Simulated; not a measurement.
Reactions of BH₅NPS, SMILES `NBPS`.

Computed with an electronic-structure code on PBE0-D4/def2-TZVP structures; ΔE is electronic, products minus reactants. CBS: MP2 limit from def2 TZ/QZ plus the TZ coupled-cluster correction, frozen cores. This one scheme is used for every species. For Ga, Se outer-core shells are correlated without core-valence functions, which leaves a few kJ/mol of doubt a bond. Scalar relativity is left out up to krypton. Each species was taken in one conformer, which may not be the lowest. Close contacts that the SMILES don't draw, and that count in the energies: Ga···S 2.53 Å in `S[PH][GaH2]`.

| reaction | HF/CBS(def2) (eV) |
| --- | --- |
| `NBPS` + `[SiH3][SeH]` → `NB[Se][SiH3]` + `PS` | -0.57 |
| `NBPS` + `[F][GaH2]` → `S[PH][GaH2]` + `NBF` | -0.78 |
| `NBPS` + `OC1N[SiH2]1` → `OPS` + `NBC1N[SiH2]1` | -1.06 |
| `NBPS` + `N=CO` → `NB/N=C/O` + `PS` | -0.85 |
| `NBPS` + `CBN[SiH2]C` → `C[SiH2]NPS` + `CBBN` | 1.61 |
| `NBPS` + H₂Se → `NB[SeH]` + `PS` | -0.66 |
| `NBPS` + dimethylamine → `CN(C)BN` + `PS` | -1.04 |

(1) Give the CCSD(T)/CBS values in the same order. (Estimate.)

Largest T1 diagnostic: 0.015, for `NB/N=C/O`.

Answers

(1) The program gave: -0.59, -1.01, -1.04, -0.63, 1.69, -0.59, -0.97 eV.

Wall-clock times of runs on species here (3 to 15 atoms): PBE0-D4/def2-TZVP relaxation (19 runs), 3 to 72 s each; PBE0-D4/def2-TZVP vibrational analysis (17 runs), 4.5 s to 4 min each. They ran on 2 to 4 threads of various AMD EPYC and Arm Neoverse processors (where recorded). Some hosts were shared, and the program was a development build.
